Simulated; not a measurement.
A set of 12 reactions (redistribution), with CCSD(T)/CBS values in kJ/mol:

```json
{"reaction": "`[NH2][AlH][OH]` + `N[SiH](O)[SiH2][SiH3]` → `[OH][AlH][SiH3]` + `N[SiH2][SiH](N)O`", "ΔE": "65.0"}
{"reaction": "`[OH][SnH2][SeH]` + `CO[SiH2]F` → `C[O][SnH2][SeH]` + `O[SiH2]F`", "ΔE": "0.8"}
{"reaction": "`C[N](C)[Y]([OH])[OH]` + `[CH3][Ga]([Cl])[Cl]` → `[CH3][Y]([OH])[OH]` + `C[N](C)[Ga]([Cl])[Cl]`", "ΔE": "73.1"}
{"reaction": "`[OH][SnH]([OH])[OH]` + `P[SiH2][AlH][Cl]` → `[OH][Sn]([OH])([OH])[Cl]` + `[AlH2][SiH2]P`", "ΔE": "89.0"}
{"reaction": "`[OH][Ti]([OH])([OH])[I]` + `CC1=CC(C(F)(F)F)=[O+][Ti-]([Cl])([Cl])([Cl])[O]1` → `CC1=CC(C(F)(F)F)=[O+][Ti-]([OH])([OH])([OH])[O]1` + `[Cl][Ti]([Cl])([Cl])[I]`", "ΔE": "-6.9"}
{"reaction": "`BB[SiH3]` + `FCSC[SiH3]` → `BCSCF` + `[SiH3]B[SiH3]`", "ΔE": "14.1"}
{"reaction": "`[CH3][GeH]([F])[SiH3]` + `BC(=C)CC` → `[BH2][GeH]([CH3])[F]` + `C=C([SiH3])CC`", "ΔE": "49.8"}
{"reaction": "`C=C(C)BC` + `F/C=N/[SiH2]F` → `C=C(C)B(C)F` + `C=N[SiH2]F`", "ΔE": "-167.5"}
{"reaction": "`C[Si](C)(C)O` + `[CH3][Zn][S][Si](F)(F)F` → `[CH3][Zn][S][Si](C)(C)C` + `O[Si](F)(F)F`", "ΔE": "-12.3"}
{"reaction": "`O[SiH2]C[SiH](O)F` + `O[SiH2]/C=C/Cl` → `O[SiH2]/C=C\\[SiH2]O` + `O[SiH](F)CCl`", "ΔE": "44.2"}
{"reaction": "`[CH3][GeH]([F])[SiH3]` + `C#C[SiH](F)Cl` → `[CH3][Ge]([F])([SiH3])[Cl]` + `C#C[SiH2]F`", "ΔE": "12.8"}
{"reaction": "`[SiH3][Sb]([SiH3])[Cl]` + `NN[SiH3]` → `[SiH3][SbH][Cl]` + `NN([SiH3])[SiH3]`", "ΔE": "-11.8"}
```

Isolated molecules relaxed with PBE0-D4/def2-TZVP; ΔE leaves out vibrations. CCSD(T)/CBS is the MP2 limit (def2-TZVPP, def2-QZVPP) plus CCSD(T) − MP2 in def2-TZVPP, frozen cores. This one scheme is used for every species. Double bonds are as drawn, so ΔE can hold a change between cis and trans. Functionals use def2-TZVPP. Elements past krypton have def2 core potentials. For Ga, Ge, I, Sb, Se, Sn, Ti, Y outer-core shells are correlated without core-valence functions, which leaves a few kJ/mol of doubt a bond. Scalar relativity is left out up to krypton. Each species was taken in one conformer, which may not be the lowest.

**Question.** Give the mean, mean absolute and largest difference (level minus CCSD(T)/CBS, kJ/mol) for: PBE-D4, PBE0-D4, ωB97X-V, ωB97M-V, PBE0, HF/def2-TZVPP, MP2/def2-TZVPP, SCS-MP2/def2-TZVPP, CCSD/def2-TZVPP, CCSD(T)/def2-TZVPP, HF/def2-QZVPP, MP2/def2-QZVPP, HF/CBS(def2), CCSD/CBS(def2). (Best estimate.)

**Answer.** Computed: 
```json
{"level": "PBE-D4", "mean": "5.5", "mean absolute": "6.4", "largest": "17.3"}
{"level": "PBE0-D4", "mean": "4.5", "mean absolute": "5.1", "largest": "12.4"}
{"level": "ωB97X-V", "mean": "2.4", "mean absolute": "3.8", "largest": "11.7"}
{"level": "ωB97M-V", "mean": "2.9", "mean absolute": "3.6", "largest": "10.0"}
{"level": "PBE0", "mean": "5.2", "mean absolute": "5.8", "largest": "13.1"}
{"level": "HF/def2-TZVPP", "mean": "-0.5", "mean absolute": "6.5", "largest": "20.6"}
{"level": "MP2/def2-TZVPP", "mean": "-0.5", "mean absolute": "3.4", "largest": "-13.1"}
{"level": "SCS-MP2/def2-TZVPP", "mean": "-1.6", "mean absolute": "3.0", "largest": "-10.0"}
{"level": "CCSD/def2-TZVPP", "mean": "-0.4", "mean absolute": "2.5", "largest": "-8.3"}
{"level": "CCSD(T)/def2-TZVPP", "mean": "-0.5", "mean absolute": "1.5", "largest": "-6.9"}
{"level": "HF/def2-QZVPP", "mean": "-0.7", "mean absolute": "6.5", "largest": "19.2"}
{"level": "MP2/def2-QZVPP", "mean": "-0.3", "mean absolute": "3.1", "largest": "-14.2"}
{"level": "HF/CBS(def2)", "mean": "-0.7", "mean absolute": "6.5", "largest": "19.1"}
{"level": "CCSD/CBS(def2)", "mean": "0.2", "mean absolute": "1.3", "largest": "5.2"}
```

The largest T1 diagnostic in the set is 0.024, for `[Cl][Ti]([Cl])([Cl])[I]` (customary mark 0.02).

CCSD(T)/CBS is a level of theory with its own doubt, and the functionals carry their triple-zeta basis error, so these figures describe this set and don't rank the functionals.

Wall-clock times of runs on species here (5 to 21 atoms): PBE-D4/def2-TZVPP single point (47 runs), 0.85 to 17 s each on 2 to 11 threads, plus one NVIDIA H100 GPU for 10 of the runs; wB97X-V/def2-TZVPP single point (47 runs), 2.2 to 30 s each on 2 to 11 threads, plus one NVIDIA H100 GPU for 10 of the runs; wB97M-V/def2-TZVPP single point (47 runs), 2.7 to 30 s each on 2 to 11 threads, plus one NVIDIA H100 GPU for 10 of the runs; CCSD(T)/def2-QZVPP single point (3 runs), 4.5 to 32 s each on one NVIDIA H100 GPU, with 2 threads; PBE0-D4/def2-TZVP relaxation (47 runs), 8 s to 2.1 min each on 2 to 11 threads, plus one NVIDIA H100 GPU for 11 of the runs; PBE0-D4/def2-TZVP vibrational analysis (35 runs), 32 s to 7.6 min each on 2 to 4 threads, plus one NVIDIA H100 GPU for 5 of the runs. They ran on various AMD EPYC, Arm Neoverse and Intel Xeon processors (where recorded). Some hosts and some GPUs were shared, so the times are rough. The program was a development build.
